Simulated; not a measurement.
Consider the substitution at a C–B bond: `CCBN[SiH3]` + NH₃ → `CCN` + `BN[SiH3]`.

Calculated with an electronic-structure code (gas phase, PBE0-D4/def2-TZVP geometries, no zero-point term in ΔE). CCSD(T)/CBS is the MP2 limit (def2-TZVPP, def2-QZVPP) plus CCSD(T) − MP2 in def2-TZVPP, frozen cores. This one scheme is used for every species. Functionals use def2-TZVPP. B3LYP here is the variant with VWN-RPA as its local correlation; programs differ in this. Each species was taken in one conformer, which may not be the lowest.

Is it downhill or uphill in electronic energy at CCSD(T)/CBS, and by how much? (Best estimate.)

The program gave: Uphill: ΔE = +17.1 kcal/mol.

What do these levels give: PBE-D4, B3LYP-D4, ωB97M-V, B2PLYP, MP2/def2-TZVPP, HF/CBS(def2)? (Estimate.)

The calculation gave: PBE-D4 16.8, B3LYP-D4 16.2, ωB97M-V 16.7, B2PLYP 16.0, MP2/def2-TZVPP 17.5, HF/CBS(def2) 14.0 kcal/mol.

Largest T1 diagnostic among the species: 0.012.

In def2-TZVPP, CCSD(T) changes the Hartree–Fock value by +2.6 kcal/mol (the triples alone add +0.2 kcal/mol) and MP2 changes it by +3.5 kcal/mol. The D4 term adds +0.9 kcal/mol with B3LYP and +0.6 kcal/mol with PBE0; it sums over pairs of atoms, weighted by their polarisabilities, and B3LYP, whose exchange is more repulsive, gets the larger term.

Wall times of runs on species here (4 to 15 atoms): PBE0-D4/def2-TZVPP single point (4 runs), 0.46 to 2.9 s each; PBE0-D4/def2-TZVP vibrational analysis (3 runs), 7.5 to 47 s each. They ran on 2 to 4 threads of various AMD EPYC, Arm Neoverse and Intel Xeon processors (where recorded). Some hosts were shared with other jobs. The program was a development build.
